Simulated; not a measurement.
Total energies of cis-NiCl2(SeMe2)2 (C4H12Cl2NiSe2) from the program at PBE-D4/def2-TZVP, gas phase (1 Eh = 27.2114 eV = 2625.5 kJ/mol). The reference geometry is relaxed at PBE-D4/def2-SVP.

```csv
state,geometry,energy (Eh)
charge 0 singlet,reference,-7390.18656
charge 1 doublet,reference,-7389.90892
charge 1 doublet,relaxed at PBE-D4/def2-SVP,-7389.92328
charge -1 doublet,reference,-7390.22872
charge -1 doublet,relaxed at PBE-D4/def2-SVP,-7390.24449
charge 0 triplet,relaxed at PBE-D4/def2-SVP,-7390.18919
```

Single mean-field runs in def2-TZVP are fitted with def2-universal-jkfit.

**Question.** Work out the vertical ionisation energy to the doublet.

**Answer.** E(charge 1 doublet) − E(charge 0 singlet) = -7389.90892 − (-7390.18656) = 0.27764 Eh = 7.55 eV. For comparison, −ε of the highest occupied level is 4.89 eV at this level, 2.66 eV less.

**Question.** Work out the vertical electron affinity, to the doublet.

**Answer.** E(charge 0 singlet) − E(charge -1 doublet) = -7390.18656 − (-7390.22872) = 0.04216 Eh = 1.15 eV. The basis lacks diffuse functions, which makes affinities too small.

**Question.** Give the fundamental gap IE − EA, the Mulliken electronegativity (IE + EA)/2 and the hardness (IE − EA)/2.

**Answer.** From the values in Eh: IE − EA = 0.27764 − 0.04216 = 0.23548 Eh = 6.41 eV; (IE + EA)/2 = 4.35 eV; (IE − EA)/2 = 3.20 eV. The HOMO–LUMO gap of the same run is 1.55 eV, 4.86 eV smaller than the fundamental gap.

**Question.** How much does the charge 1 doublet relax, and what is the adiabatic ionisation energy?

**Answer.** Relaxation: -7389.90892 − (-7389.92328) = 0.01436 Eh = 0.39 eV. Adiabatic ionisation energy: 0.26328 Eh = 7.16 eV, without zero-point energy. 

**Question.** How much does the charge -1 doublet relax, and what is the adiabatic electron affinity?

**Answer.** Relaxation: -7390.22872 − (-7390.24449) = 0.01577 Eh = 0.43 eV. Adiabatic electron affinity: 0.05793 Eh = 1.58 eV, without zero-point energy. 

**Question.** Which of the charge 0 states is lowest, and how far above it are the others?

**Answer.** The triplet, but by less than the method's error, so the order isn't settled. singlet: -7390.18656 − (-7390.18919) = 0.00263 Eh = 6.9 kJ/mol.

The restricted singlet is unstable towards broken spin symmetry in Hartree–Fock (as tested in another run); at PBE-D4/def2-TZVP this wasn't settled. At PBE-D4/def2-TZVP the highest occupied level of the charge -1 doublet lies above zero (up to 1.12 eV). By energy differences its removal costs 1.15 eV (vertical, to the charge 0 singlet, at PBE-D4/def2-TZVP), but a triplet of that charge lies lower, at 1.08 eV. At PBE-D4/def2-TZVP the highest occupied level of the relaxed charge -1 doublet lies above zero (up to 0.56 eV). It is a level of β spin, whose loss leaves a triplet; that state wasn't run at this geometry and level. The electron is either unbound and held by the finite basis, or the level is raised by self-interaction error.

Run times: 6 timed runs behind this (PBE-D4/def2-TZVP single point; inputs of 21 atoms) took 2.7 to 6 s of wall time each (median 3.7 s), on one NVIDIA H100 GPU, with 2 threads of AMD EPYC 7R13. Launch command: `dft run in.yaml --threads 2 --pin off --events-out ev --progress --plain --max-ram 22528MiB --backend cuda --devices 0, --max-vram 18GiB`. The hosts and some GPUs were shared with other jobs. The program was a development build.
